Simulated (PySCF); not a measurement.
Hf(C5H4SH)Cl3, C5H5Cl3HfS (singlet state).
Bonds: Hf1–C2, Hf1–C4, Hf1–C5, Hf1–C6, Hf1–C7, Hf1–Cl13, Hf1–Cl14, Hf1–Cl15, C2–S3, C2–C4, C2–C7, C4–C5, C5–C6, C6–C7. Hydrogens: H8 on S3; H9 on C4; H10 on C5; H11 on C6; H12 on C7.

The calculation used PBE0-D3(BJ)/def2-SVP geometry optimisation, gas phase, def2 core potentials past Kr (PySCF).

Q: List the bond lengths, angles and torsions at this level.

A: 
```
              bond  length (Å)
            Hf1–C2       2.485
            Hf1–C4       2.476
    Hf1–C5, Hf1–C6       2.488
            Hf1–C7       2.500
          Hf1–Cl13       2.368
Hf1–Cl14, Hf1–Cl15       2.353
             C2–S3       1.759
      C2–C4, C2–C7       1.421
             S3–H8       1.352
      C4–C5, C6–C7       1.416
     C4–H9, C7–H12       1.089
             C5–C6       1.415
    C5–H10, C6–H11       1.090
```

Bonds in one row agree within 0.01 Å and their mean is given. A selection of angles:
```
        angle  degrees
    C2–Hf1–C4     33.3
    C2–Hf1–C5     55.0
  C2–Hf1–Cl13     92.6
  C2–Hf1–Cl14    142.3
  C2–Hf1–Cl15    100.9
    C4–Hf1–C5     33.2
    C4–Hf1–C6     55.0
    C4–Hf1–C7     55.0
  C4–Hf1–Cl13    125.5
  C4–Hf1–Cl14    122.7
  C4–Hf1–Cl15     84.8
    C5–Hf1–C6     33.0
  C5–Hf1–Cl13    138.1
  C5–Hf1–Cl14     91.5
  C5–Hf1–Cl15    104.2
  C6–Hf1–Cl13    108.4
  C6–Hf1–Cl14     87.8
  C7–Hf1–Cl13     83.4
  C7–Hf1–Cl14    115.5
  C7–Hf1–Cl15    133.9
Cl13–Hf1–Cl14    105.6
Cl13–Hf1–Cl15    107.9
Cl14–Hf1–Cl15    104.3
    Hf1–C2–S3    117.7
    Hf1–C2–C4     73.0
     S3–C2–C4    123.9
     S3–C2–C7    128.3
     C4–C2–C7    107.9
     C2–S3–H8     96.0
    Hf1–C4–C2     73.7
    Hf1–C4–C5     73.7
    Hf1–C4–H9    117.4
     C2–C4–C5    107.9
     C2–C4–H9    125.6
     C5–C4–H9    126.5
    Hf1–C5–C4     73.1
    Hf1–C5–C6     73.8
   Hf1–C5–H10    117.8
     C4–C5–C6    108.1
    C4–C5–H10    126.0
    C6–C5–H10    125.9
   Hf1–C7–H12    118.6
    C6–C7–H12    126.5
```

Torsions: C4–Hf1–C2–S3 120° (anticlinal); C2–Hf1–C5–C4 -38° (synclinal); C2–Hf1–C6–C5 -78° (synclinal); H8–S3–C2–Hf1 60° (synclinal). The mirror-image conformer, all signs reversed, is as good.

Hf1 (hafnium bonded to 5 C and 3 Cl) has angles from 32.9° to 142.3°. The 5 C–Hf bonds span 2.476 Å (Hf1–C4) to 2.500 Å (Hf1–C7), a spread of 0.024 Å. Of the pairs four or more bonds apart, H8···Cl13 is among the closest relative to their van der Waals radii: 3.01 Å, 102 % of the sum of Bondi's values.

Point group: C1 (no symmetry element, even within 0.4 Å). No PBE0-D3(BJ)/def2-SVP frequencies stand behind this structure, so it isn't proved a minimum. Torsions: Hf1–C2–S3–H 60°, Hf1–C2–C4–Hf1 0°, Hf1–C2–C7–Hf1 0°, Hf1–C4–C5–Hf1 0°, Hf1–C5–C6–Hf1 0°.

Timing: the PBE0-D3(BJ)/def2-SVP geometry optimisation behind this (15 atoms in its input) took 14 min of wall time on one thread of Arm Neoverse V1, with a peak memory of 1.1 GiB. The host was shared, so the time is rough.
